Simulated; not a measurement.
One composition, many first guesses: C2H8AlN, drawn as C[N](C)[AlH2]. Multiplicity 1 throughout.

Atoms are numbered as in this geometry, which each start damages in one way:

```xyz
12

C     -0.5083     1.2953     0.1173
N     -0.2323    -0.0652     0.5920
C     -0.8792    -1.0465    -0.2863
Al     1.6773    -0.3770     0.6461
H     -1.6032     1.4858     0.1196
H     -0.0459     2.0390     0.8016
H     -0.1163     1.4537    -0.9126
H     -1.9794    -0.8891    -0.2898
H     -0.6975    -2.0754     0.0925
H     -0.5001    -0.9695    -1.3302
H      2.2364    -1.7265     0.0007
H      2.6485     0.8753     0.4492
```
Charge 0, spin multiplicity 1.

The numbers are results of PBE0/def2-TZVP, restricted as run, not measurements.

```csv
,start,first stationary point,final structure,point group,ΔE (kcal/mol)
A,bond C1-H7 stretched by 0.9 A,minimum,same bonds,C2v,0.0
B,"every atom displaced at random, sigma 0.10 A",minimum,same bonds,C2v,0.0
C,bond C3-H8 stretched by 0.9 A,minimum,same bonds,C2v,0.0
D,positions of C1 and Al4 exchanged,minimum,"lost C–H, C–H, C–H, Al–H …; formed C–H, C–H, Al–H, Al–H … (bonds: 3 Al–H, 1 Al–N, 5 C–H, 2 C–N)",Cs,20.0
E,H8 moved onto C1,minimum,"lost C–H; formed N–H, C–Al (bonds: 1 Al–C, 2 Al–H, 1 Al–N, 5 C–H, 2 C–N, 1 H–N)",C1,14.8
F,H11 moved onto C3,minimum,"lost Al–H; formed N–H (bonds: 1 Al–H, 1 Al–N, 6 C–H, 2 C–N, 1 H–N)",Cs,30.3
G,bond C1-N2 stretched by 1.4 A,minimum,same bonds,C2v,0.0
```

ΔE is the electronic energy of the final structure above the lowest one found. Bonds are judged by distance (1.2 times the sum of covalent radii, 1.32 for bridging hydrogen, 1.5 where pieces are held stiffly; atoms across a flat four-ring of two O, N, S or halogen bridges, and doubly bridged s-block atoms, are not joined). These are local relaxations, not a global search.
